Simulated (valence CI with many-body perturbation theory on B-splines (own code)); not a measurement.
Bh76+: electric-dipole lines

Calculated by valence CI with perturbative core correlation (CI+MBPT): three valence electrons over a frozen Dirac-Fock core [Ar] 3d10, a basis of 11 s, 11 p, 10 d, 8 f, 5 g, 2 h functions for each j, with the one-electron correlation potential Σ1, the two-electron term Σ2, the three-electron term Σ3, Breit, model QED; selected CI, second order for the rest, scaled by the run's own slope (own B-spline code, finite nucleus).

The last digits are not significant, and no measured levels were compared; by estimate large intervals hold to a few tenths of a per cent, small ones and those within an open d or f shell to about a per cent.

Lines 201 to 250 of 547 in falling wavelength, among levels below 2825.3 eV, chosen from the strongest by gf and those to the six lowest levels. Wavelengths and rates use the calculated energies. Electric multipoles are in the length gauge, E1 and E2 with the static RPA response of the core. Weak lines are less certain than strong ones. Lines between different terms over intervals too small for the method are left out, as are lines whose strength nearly cancels. Where a level lies close to another of its J and parity, the split of strength between their lines is uncertain. The highest levels of a list are the least certain.

Levels are named by their leading jj configuration (3d3/2^4 stands for four electrons in 3d with j = 3/2), which in mixed levels can hold well under half, so a name can repeat and another be missing. Letters in brackets count levels of one name in rising energy.

| λ vac (Å) | Upper | Lower | A (s⁻¹) | S (a.u.) |
| --- | --- | --- | --- | --- |
| 29.37 | (4s 4d5/2 4f5/2) J=7/2 [b] | (4s 4d3/2 4d5/2) J=5/2 [b] | 3.09e+11 | 3.09e-02 |
| 29.34 | (4s 4d5/2^2) J=7/2 | (4s 4p3/2 4d5/2) J=7/2 [b] | 8.13e+11 | 8.11e-02 |
| 29.33 | (4s 4d5/2 4f5/2) J=3/2 [a] | (4s 4p3/2 4f5/2) J=5/2 [a] | 5.43e+11 | 2.70e-02 |
| 29.33 | (4s 4d3/2 4d5/2) J=3/2 [a] | (4s 4p3/2 4d3/2) J=1/2 [a] | 3.39e+11 | 1.69e-02 |
| 29.31 | (4s^2 4d5/2) J=5/2 | (4s^2 4p3/2) J=3/2 | 1.83e+12 | 1.37e-01 |
| 29.30 | (4s^2 4f5/2) J=5/2 | (4s^2 4d3/2) J=3/2 | 1.04e+12 | 7.77e-02 |
| 29.30 | (4s 4p3/2 4f5/2) J=3/2 [b] | (4s 4p3/2 4d3/2) J=1/2 [b] | 1.17e+12 | 5.82e-02 |
| 29.30 | (4s 4d3/2 4d5/2) J=3/2 [a] | (4s 4p3/2 4d3/2) J=3/2 [a] | 9.16e+11 | 4.55e-02 |
| 29.28 | (4s 4d3/2 4f5/2) J=3/2 [a] | (4s 4d3/2^2) J=3/2 | 6.89e+11 | 3.42e-02 |
| 29.27 | (4p1/2 4p3/2 4d5/2) J=5/2 [b] | (4p1/2 4p3/2^2) J=5/2 | 3.17e+11 | 2.35e-02 |
| 29.25 | (4s 4d5/2^2) J=5/2 | (4s 4p3/2 4d5/2) J=7/2 [a] | 2.75e+11 | 2.04e-02 |
| 29.23 | (4s 4d5/2 4f5/2) J=3/2 [b] | (4s 4d3/2 4d5/2) J=3/2 [b] | 1.13e+12 | 5.57e-02 |
| 29.21 | (4p1/2 4p3/2 4d5/2) J=7/2 [b] | (4p1/2 4p3/2^2) J=5/2 | 2.49e+12 | 2.45e-01 |
| 29.20 | (4s 4d3/2 4f5/2) J=5/2 [b] | (4s 4d3/2^2) J=5/2 | 5.79e+11 | 4.27e-02 |
| 29.20 | (4s 4p3/2 4d5/2) J=7/2 [a] | (4s 4p3/2^2) J=5/2 | 1.50e+12 | 1.47e-01 |
| 29.19 | (4s 4p1/2 4d5/2) J=5/2 [a] | (4s 4p1/2 4p3/2) J=3/2 [a] | 1.69e+12 | 1.24e-01 |
| 29.17 | (4s 4d3/2 4f5/2) J=3/2 [b] | (4s 4d3/2^2) J=1/2 | 1.03e+12 | 5.05e-02 |
| 29.16 | (4s 4p3/2 4d5/2) J=5/2 [b] | (4s 4p3/2^2) J=3/2 | 2.97e+12 | 2.18e-01 |
| 29.15 | (4s 4d5/2 4f5/2) J=1/2 [b] | (4s 4d3/2 4d5/2) J=1/2 | 7.90e+11 | 1.93e-02 |
| 29.14 | (4s 4p3/2 4f5/2) J=5/2 [b] | (4s 4p3/2 4d3/2) J=3/2 [b] | 1.65e+12 | 1.21e-01 |
| 29.13 | (4s 4p3/2 4d5/2) J=3/2 [b] | (4s 4p3/2^2) J=1/2 | 1.50e+12 | 7.33e-02 |
| 29.13 | (4p1/2 4d5/2^2) J=5/2 | (4p1/2 4p3/2 4d5/2) J=5/2 [a] | 1.70e+12 | 1.25e-01 |
| 29.11 | (4s 4d5/2 4f5/2) J=1/2 [a] | (4s 4p3/2 4f5/2) J=1/2 | 1.44e+12 | 3.51e-02 |
| 29.09 | (4s 4d3/2 4f5/2) J=5/2 [a] | (4s 4d3/2^2) J=3/2 | 5.88e+11 | 4.29e-02 |
| 29.08 | (4p1/2 4d5/2^2) J=3/2 | (4p1/2 4p3/2 4d5/2) J=3/2 [a] | 1.62e+12 | 7.86e-02 |
| 29.07 | (4p1/2 4p3/2 4d5/2) J=5/2 [b] | (4p1/2 4p3/2^2) J=3/2 | 2.76e+12 | 2.01e-01 |
| 29.05 | (4s 4d5/2 4f5/2) J=5/2 [b] | (4s 4d3/2 4d5/2) J=5/2 [b] | 9.99e+11 | 7.25e-02 |
| 29.05 | (4s 4d3/2 4f5/2) J=1/2 | (4s 4d3/2^2) J=1/2 | 1.36e+12 | 3.29e-02 |
| 29.00 | (4s 4d5/2 4f5/2) J=7/2 [b] | (4s 4p3/2 4f5/2) J=7/2 [a] | 4.43e+11 | 4.27e-02 |
| 28.99 | (4s 4d5/2 4f5/2) J=1/2 [a] | (4s 4p3/2 4f5/2) J=3/2 [a] | 1.44e+12 | 3.45e-02 |
| 28.93 | (4s 4d3/2 4d5/2) J=7/2 [b] | (4s 4p3/2 4d3/2) J=5/2 [a] | 2.68e+11 | 2.56e-02 |
| 28.91 | (4s 4d3/2 4f5/2) J=7/2 [b] | (4s 4d3/2^2) J=5/2 | 1.74e+12 | 1.66e-01 |
| 28.89 | (4s 4d5/2 4f5/2) J=9/2 [a] | (4s 4p3/2 4f5/2) J=9/2 | 6.80e+11 | 8.09e-02 |
| 28.88 | (4s 4p3/2 4f5/2) J=3/2 [a] | (4s 4p3/2 4d3/2) J=1/2 [a] | 1.36e+12 | 6.48e-02 |
| 28.86 | (4p1/2 4d5/2^2) J=9/2 | (4p1/2 4p3/2 4d5/2) J=9/2 | 6.94e+11 | 8.24e-02 |
| 28.83 | (4s 4d5/2 4f5/2) J=7/2 [b] | (4s 4d3/2 4d5/2) J=7/2 [b] | 4.27e+11 | 4.05e-02 |
| 28.81 | (4s 4d5/2 4f5/2) J=3/2 [a] | (4s 4d3/2 4d5/2) J=3/2 [a] | 1.74e+12 | 8.23e-02 |
| 28.77 | (4s 4p3/2 4f5/2) J=5/2 [a] | (4s 4p3/2 4d3/2) J=3/2 [a] | 1.98e+12 | 1.40e-01 |
| 28.77 | (4s 4p3/2 4f5/2) J=7/2 [b] | (4s 4p3/2 4d3/2) J=5/2 [b] | 1.84e+12 | 1.73e-01 |
| 28.76 | (4s 4p3/2 4f5/2) J=7/2 [a] | (4s 4p3/2 4d3/2) J=5/2 [a] | 2.03e+12 | 1.91e-01 |
| 28.76 | (4s 4p3/2 4f5/2) J=1/2 | (4s 4p3/2 4d3/2) J=1/2 [a] | 1.03e+12 | 2.41e-02 |
| 28.75 | (4p1/2 4d3/2 4f5/2) J=5/2 | (4p1/2 4d3/2^2) J=5/2 | 9.38e+11 | 6.60e-02 |
| 28.74 | (4s 4p1/2 4d5/2) J=5/2 [b] | (4s 4p1/2 4p3/2) J=5/2 | 3.18e+11 | 2.24e-02 |
| 28.73 | (4p1/2 4d5/2^2) J=7/2 | (4p1/2 4p3/2 4d5/2) J=7/2 [a] | 3.89e+11 | 3.64e-02 |
| 28.70 | (4p1/2 4p3/2 4f5/2) J=7/2 [c] | (4p1/2 4p3/2 4d3/2) J=5/2 [b] | 2.59e+12 | 2.42e-01 |
| 28.70 | (4s 4d5/2^2) J=5/2 | (4s 4p3/2 4d5/2) J=5/2 [a] | 2.01e+12 | 1.41e-01 |
| 28.65 | (4s 4d5/2^2) J=3/2 | (4s 4p3/2 4d5/2) J=3/2 [a] | 1.18e+12 | 5.49e-02 |
| 28.60 | (4s 4d5/2 4f5/2) J=5/2 [a] | (4s 4d3/2 4d5/2) J=5/2 [a] | 1.48e+12 | 1.03e-01 |
| 28.58 | (4s 4p1/2 4d5/2) J=3/2 | (4s 4p1/2 4p3/2) J=5/2 | 4.00e+10 | 1.84e-03 |
| 28.55 | (4p1/2^2 4f5/2) J=5/2 | (4p1/2^2 4d3/2) J=3/2 | 1.20e+12 | 8.26e-02 |

The calculation behind this took 2.6 min of wall time on one thread of Arm Neoverse N1. The host was shared with other jobs, which can slow a run.
